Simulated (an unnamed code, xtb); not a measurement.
Relative energy of two structures of C5H9Ga

We compare I, a singlet given by its coordinates, with II, `C#[C][Ga]([CH3])[CH2]C`, a singlet. Both are isolated molecules in the gas phase, relaxed with r2SCAN-D4/def2-SVP; the shapes shown needn't be the lowest conformers.

I (Å):

```tsv
atom	x (Å)	y (Å)	z (Å)
C	2.5162	-0.2294	0.9047
C	1.3183	0.2196	0.5973
C	0.0934	0.5903	0.2889
C	-0.4689	0.6456	-1.1057
C	1.1458	-3.2913	1.1375
Ga	2.7283	-2.1422	1.2541
H	3.3569	0.4785	0.9539
H	-0.5665	0.8983	1.1132
H	-0.7788	1.6716	-1.3682
H	0.2685	0.3100	-1.8488
H	-1.3643	0.0074	-1.1958
H	4.1555	-2.6878	1.6109
H	0.2419	-2.7162	0.8855
H	1.2924	-4.0724	0.3729
H	0.9771	-3.8140	2.0938
```

Close contacts (Å): C1–C2 1.32, C1–Ga6 1.96, C2–C3 1.32, C3–C4 1.50, C5–Ga6 1.96, C1–H7 1.10, C3–H8 1.10, C4–H9 1.10, C4–H10 1.10, C4–H11 1.10, C5–H13 1.10, C5–H14 1.10, C5–H15 1.10, Ga6–H12 1.57.

II (Å):

| atom | x (Å) | y (Å) | z (Å) |
| --- | --- | --- | --- |
| C | 0.5116 | 2.2322 | 1.2454 |
| C | 1.0910 | 1.2396 | 0.8194 |
| C | 3.1900 | -0.1269 | -1.3549 |
| C | 1.6086 | -2.0295 | 1.1201 |
| C | 0.6260 | -1.9316 | 2.2869 |
| Ga | 1.9868 | -0.3432 | 0.1766 |
| H | 0.0040 | 3.1051 | 1.6180 |
| H | 3.9782 | 0.6051 | -1.1124 |
| H | 3.6681 | -1.0679 | -1.6645 |
| H | 2.6328 | 0.2836 | -2.2134 |
| H | 1.2529 | -2.7518 | 0.3604 |
| H | 2.5816 | -2.4390 | 1.4532 |
| H | -0.3563 | -1.5536 | 1.9606 |
| H | 0.4583 | -2.9089 | 2.7713 |
| H | 0.9848 | -1.2369 | 3.0635 |

Problem. Estimate E(II) − E(I) at the level CCSD(T)/def2-SVP + ΔMP2/def2-TZVPP.

Solution. Calculated at CCSD(T)/def2-SVP + ΔMP2/def2-TZVPP: E(II) − E(I) = −0.258 eV, so structure II lies lower.

Level by level:

```tsv
level	geometry	E(II) − E(I) (eV)	departure from the last row (eV)	job, with rough time for the two
r2SCAN-D4/def2-SVP	r2SCAN-D4/def2-SVP	+0.106	+0.364	optimisation, 16 min
HF/def2-SVP	r2SCAN-D4/def2-SVP	−0.120	+0.137	part of the CCSD(T) run
MP2/def2-SVP	r2SCAN-D4/def2-SVP	−0.263	−0.005	part of the CCSD(T) run
CCSD(T)/def2-SVP	r2SCAN-D4/def2-SVP	−0.140	+0.118	single point
CCSD(T)/def2-SVP + ΔMP2/def2-TZVPP	r2SCAN-D4/def2-SVP	−0.258		single point, 5.7 min
```

r2SCAN-D4/def2-SVP puts the two in the other order. The largest departure from CCSD(T)/def2-SVP + ΔMP2/def2-TZVPP is that of r2SCAN-D4/def2-SVP, 0.364 eV. Levels run at GFN2-xTB geometries aren't shown. The last row adds to CCSD(T) the change of the MP2 difference between the two basis sets, here −0.118 eV.

With thermal terms from frequencies at re-optimised GFN2-xTB minima (ideal gas, soft modes damped towards free rotors, one conformer each, 298.15 K, 1 atm): the zero-point term adds +0.086 eV; ΔH is −0.156 and ΔG −0.191 eV.

The correlated steps freeze 14 core orbitals; the filled d shell of Ga is correlated, in a basis made for valence electrons. Programs: unnamed code, xtb 6.7.1; the last row on 2 threads of Intel(R) Xeon(R) Processor @ 2.50GHz (Skylake/Cascade Lake) on a shared host.

Wall times with 15 atoms in the input: unnamed code (10 runs), 6.6 s to 13 min each. They ran on 2 threads of Intel Xeon at 2.5 GHz (Skylake/Cascade Lake). Each time covers all that its run computed. The machines were shared with other jobs. The unnamed code was a development build.
